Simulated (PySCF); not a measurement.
**Spin states and ions at one geometry of [OsO2(CN)2]2+**

PySCF 2.14.0, RKS BP86, Os def2-SVP with ECP60, O def2-SVP, C def2-SVP, N def2-SVP; non-relativistic Hamiltonian with scalar-relativistic core potentials where named; density fitting; no spin-orbit coupling; singlets restricted, open shells unrestricted. The geometry is relaxed for charge +2, singlet, vacuum:

```xyz
7

Os    0.0000    0.0000    0.1779
O     0.9883    0.9883    1.1217
O    -0.9883   -0.9883    1.1217
C     1.1240   -1.1240   -0.9568
N     1.7773   -1.7773   -1.7306
C    -1.1240    1.1240   -0.9568
N    -1.7773    1.7773   -1.7306
```

Energies count from the relaxed state; an electron taken off or put on is at rest in vacuum. Charges and spins are Mulliken's.

**Question.** Order these states by energy, lowest first.
A. charge +2, triplet, vacuum
B. charge +3, doublet, vacuum
C. charge +1, doublet, vacuum
D. charge +2, singlet, vacuum

**Answer.** C (-16.61 eV), D (0.00 eV), A (1.41 eV), B (24.07 eV).

**Question.** How do charge and spin on the first atom follow?

**Answer.** 
| state | spin squared | charge on Os1 (e) | spin on Os1 (e) | dipole about the centre of mass (D) |
| --- | --- | --- | --- | --- |
| charge +2, singlet, vacuum | 0.00 | 1.34 | 0.00 | 2.44 |
| charge +2, triplet, vacuum | 2.01 | 1.28 | 0.38 | 3.52 |
| charge +3, doublet, vacuum | 0.85 | 1.44 | -0.06 | 5.81 |
| charge +1, doublet, vacuum | 0.76 | 1.16 | 0.42 | 0.12 |

With an electron taken off (doublet) the charges change, summed by element, by Os +0.10 e, O +0.25 e, C +0.25 e, N +0.40 e. The vertical ionisation energy is 24.07 eV, against −ε(HOMO) = 21.22 eV of the relaxed state. The level lies 2.9 eV too high, as is usual for semilocal functionals and global hybrids, which keep a self-interaction error.

With an electron put on (doublet) the charges change, summed by element, by Os -0.17 e, O -0.29 e, C -0.16 e, N -0.37 e. The vertical electron affinity is 16.61 eV, against −ε(LUMO) = 19.60 eV of the relaxed state.

Open shells may have lower solutions than those found. Hard to converge, so the more doubtful: charge +2, triplet, vacuum; charge +3, doublet, vacuum.

Cost: 5 timed runs behind this (inputs of 7 atoms) took 5.1 to 69 s of wall time each (median 40 s), on 2 threads of Arm Neoverse V2. The hosts were shared with other jobs, which can slow a run.
